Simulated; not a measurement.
Reactions of `O=C=NBF`.

Program: an electronic-structure code. Geometries: PBE0-D4/def2-TZVP. ΔE: electronic, gas phase. CCSD(T)/CBS adds triple-zeta CCSD(T) − MP2 to the extrapolated MP2 energy (def2 sets, frozen cores). Small cases extrapolate CCSD(T) itself. Functionals use def2-TZVPP. Elements past krypton have def2 core potentials. For Ge, Sn outer-core shells are correlated without core-valence functions, which leaves a few kJ/mol of doubt a bond. Scalar relativity is left out up to krypton. One conformer a species, not always the lowest.

```
                                                         reaction  PBE-D4 (kJ/mol)  r2SCAN-D4 (kJ/mol)  CCSD(T)/CBS(def2) (kJ/mol)
     `O=C=NBF` + `[NH2][GeH2][OH]` → `[NH2][GeH2][O]BF` + `N=C=O`              -47                 -49                         -51
                            `O=C=NBF` + `CCO` → `CCOBF` + `N=C=O`              -37                 -40                         -41
                `O=C=NBF` + `[SiH3]BCl` → `FBBCl` + `O=C=N[SiH3]`               52                  47                          38
                                `O=C=NBF` + H₂S → `FBS` + `N=C=O`               29                  33                          36
  `O=C=NBF` + `N[SiH2][O][SnH3]` → `N[SiH2]OBF` + `O=C=[N][SnH3]`              -37                 -41                         -46
                            `O=C=NBF` + `OBO` → `OBOBF` + `N=C=O`               -4                  -7                          -9
                                  `O=C=NBF` + H₂ → `BN=C=O` + H–F              131                 140                         127
`O=C=NBF` + `C[SiH](F)O[SiH2]O` → `O[SiH2]OBF` + `C[SiH](F)N=C=O`               -3                  -3                          -5
                  `O=C=NBF` + `B[SiH2]O` → `B[SiH2]OBF` + `N=C=O`              -33                 -36                         -39
          `O=C=NBF` + `FC[S][SnH3]` → `O=C=NB(F)F` + `C[S][SnH3]`             -206                -217                        -219
```

Largest T1 diagnostic: 0.018, for `N=C=O`.

Extrapolated directly: `O=C=NBF` + H₂S → `FBS` + `N=C=O`.

Wall times of runs on species here (2 to 13 atoms): PBE-D4/def2-TZVPP single point (27 runs), 0.1 to 4.3 s each on 2 to 4 threads, plus one NVIDIA H100 GPU for one of the runs; r2SCAN-D4/def2-TZVPP single point (27 runs), 0.2 to 8.5 s each on 2 to 4 threads, plus one NVIDIA H100 GPU for one of the runs; PBE0-D4/def2-TZVP relaxation (27 runs), 0.15 s to 2.7 min each on 2 to 4 threads, plus one NVIDIA H100 GPU for 2 of the runs; PBE0-D4/def2-TZVP vibrational analysis (22 runs), 0.15 s to 2.9 min each on 2 to 4 threads. They ran on various AMD EPYC and Arm Neoverse processors (where recorded). Some hosts and some GPUs were shared, so the times are rough. The program was a development build.
